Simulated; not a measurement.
**Ligand exchange: Mg(CH3)F + Si(CH3)3(NH2) → Mg(CH3)(NH2) + Si(CH3)3F**

Gas-phase species: Mg(CH3)F, singlet; Si(CH3)3(NH2), singlet; Mg(CH3)(NH2), singlet; Si(CH3)3F (trimethylsilyl fluoride), singlet. The partners trade F for NH2: Mg–F and Si–NH2 bonds give way to Mg–NH2 and Si–F.

Shapes, held fixed at every level: PBE0-D4/def2-TZVP. Flexible molecules stand in one conformer, not always the lowest. Programs: an electronic-structure code. Electronic energies: no zero-point or thermal term.

```tsv
level	kind	ΔE (kJ/mol)	less CCSD(T)/def2-TZVPP	core time (sum over the molecules)
B3LYP-D4/def2-TZVPP	global hybrid	+30.1	+5.1	60 s
BHLYP-D4/def2-TZVPP	global hybrid	+28.1	+3.1	41 s
PBE0-D4/def2-TZVPP	global hybrid	+31.1	+6.1	40 s
r2SCAN0-D4/def2-TZVPP	global hybrid	+27.0	+2.0	64 s
wB97X-V/def2-TZVPP	range-separated hybrid	+29.0	+4.0	1.7 min
MP2/def2-SVP	perturbation theory	+44.1	+19.1	–
CCSD(T)/def2-TZVPP	coupled cluster or CI	+25.0	0.0	–
```

The highest level, CCSD(T)/def2-TZVPP, gives ΔE = +25.0 kJ/mol; the levels span +25.0 to +44.1. The column of differences is taken from that level and isn't an error. No measured value is set beside it here. Outer-core shells of Mg are correlated, in sets that cover them unevenly. Sets without diffuse functions underbind ionic bonds of s-block metals. Core time is wall time times threads, on shared x86 and Arm servers, and rough.

Cost: 31 timed runs behind this (inputs of 6 to 16 atoms) took 0.5 s to 4.2 min of wall time each (median 3.8 s), on 2 to 8 threads of various AMD EPYC and Arm Neoverse processors (where recorded). Some hosts were shared with other jobs. The program was a development build.
